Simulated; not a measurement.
Reactions of `BS[SiH3]`.

Isolated molecules relaxed with PBE0-D4/def2-TZVP; ΔE leaves out vibrations. CCSD(T)/CBS adds triple-zeta CCSD(T) − MP2 to the extrapolated MP2 energy (def2 sets, frozen cores). This one scheme is used for every species, atoms too. DFT in def2-TZVPP. Open shells (•) are unrestricted, without spin–orbit coupling. Spin–orbit coupling would lower the free atoms: a little for B, S, Si. Bonds to Br, Ge are less sure, by a few kJ/mol each and by 10 to 20 or more in all where they break to atoms, as the def2 sets lack core-valence functions. Scalar relativity is left out up to krypton. One conformer a species, not always the lowest.

```tsv
reaction	HF/CBS(def2) (kcal/mol)	B2PLYP (kcal/mol)	PBE0-D4 (kcal/mol)	CCSD/CBS(def2) (kcal/mol)
`BS[SiH3]` + `[GeH3][CH]1C=N1` → `[SiH3]C1C=N1` + `B[S][GeH3]`	-1.9	-1.3	-1.1	-0.4
`BS[SiH3]` + `C[SiH2]C(N)F` → `BS[SiH2][SiH2]C` + `NCF`	-5.3	-5.9	-9.1	-6.5
`BS[SiH3]` + `C[SiH2]C(F)Br` → `FC([SiH3])Br` + `BS[SiH2]C`	0.1	0.3	0.4	0.4
`BS[SiH3]` + `OC(O)=S` → `OC(=S)O[SiH3]` + `BS`	-13.3	-11.6	-9.2	-11.4
`BS[SiH3]` + `C=C[N]([GeH3])[SiH2]Cl` → `C=CN([SiH3])[SiH2]Cl` + `B[S][GeH3]`	-5.3	-4.5	-4.7	-4.2
`BS[SiH3]` → `[BH2]`• + `[SiH3][S]`•	82.4	111.7	114.3	112.3
`BS[SiH3]` → B• + 5 H• + S• + Si•	464.5	591.9	595.9	591.3
`BS[SiH3]` + `CNB[SiH3]` → `CN([SiH3])B[SiH3]` + `BS`	5.6	5.5	6.3	4.9
`BS[SiH3]` + `B[SiH2]CF` → `B[SiH](B)CF` + `[SiH3]S`	25.9	26.8	25.4	25.6
`BS[SiH3]` + `C=NC` → `BCN=C` + `[SiH3]S`	19.8	22.1	22.3	21.4
```

Question: Give the CCSD(T)/CBS values in the same order. (An estimate is asked.)

Answer: Computed: -0.4, -6.7, 0.4, -11.2, -4.0, 115.6, 597.8, 4.8, 26.1, 22.2 kcal/mol.

Largest T1 diagnostic: 0.016, for `OC(O)=S`.

Wall times of runs on species here (3 to 15 atoms): PBE0-D4/def2-TZVPP single point (24 runs), 0.55 to 9 s each on 2 to 4 threads, plus one NVIDIA H100 GPU for 2 of the runs; PBE0-D4/def2-TZVP vibrational analysis (15 runs), 1.7 s to 3.5 min each on 2 threads. They ran on various AMD EPYC, Arm Neoverse and Intel Xeon processors (where recorded). Some hosts and some GPUs were shared, so the times are rough. The program was a development build.
